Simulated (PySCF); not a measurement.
Positional isomers: propene cyano+silyl. All species are isolated molecules in the gas phase. One relaxed conformer stands for each flexible species; it need not be the lowest. Strings in code marks are SMILES.

The four lowest singlet excitations (Tamm–Dancoff). Computed with PBE-D3(BJ)/def2-TZVP // B3LYP-D3(BJ)/def2-TZVP run with PySCF. Excitations are Tamm–Dancoff values on a coarser integration grid. The basis has no diffuse functions, so Rydberg states are missing or too high.

```
state  energy (eV)  wavelength (nm)  oscillator strength
-----  -----------  ---------------  -------------------
S1            6.16              201                0.001
S2            6.29              197                0.092
S3            6.54              190                0.170
S4            6.64              187                0.016
```

Name which member gives these states.
A) `C/C([SiH3])=C\C#N`
B) `C/C=C(/[SiH3])C#N`
C) `N#C/C=C/C[SiH3]`
D) `N#CC/C=C/[SiH3]`

D, `N#CC/C=C/[SiH3]`
